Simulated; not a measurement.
Question: These are the eigenvalues of the occupied orbitals of an atom or ion with whole-number occupations (hartree). Calculated with a radial shooting solver on a logarithmic mesh with Libxc functionals: scalar-relativistic Kohn-Sham, LDA (Slater exchange, VWN5 correlation), spin-polarised, spherical densities, finite nucleus; Fermi nuclear charge, rms radius of each element as measured or else 0.836 A^(1/3) + 0.57 fm.

| orbital | eigenvalue |
|---|---|
| 1s up | -3816.946 |
| 1s down | -3816.939 |
| 2s up | -852.2379 |
| 2s down | -851.9806 |
| 2p up | -753.2591 |
| 2p down | -753.0425 |
| 3s up | -331.5859 |
| 3s down | -331.2823 |
| 3p up | -302.9799 |
| 3p down | -302.6794 |
| 3d up | -280.4569 |

Which element is it, and in what charge state? The configuration may be excited. Open shells, if any, are filled with parallel spins first.

Answer: Z = 86, radon, charge +67: Rn67+ in [Ar] 3d1. The list shows which subshells hold electrons but not how many an open one holds; the 1s level, -3816.9 hartree, gives Z - s = 87.4 by -(Z - s)^2/2, which with screening and relativity narrows Z to a few neighbours, and the depths of the outer levels then fix element, charge and occupations together.

The calculation behind this took 0.12 s on one thread (processor not recorded).
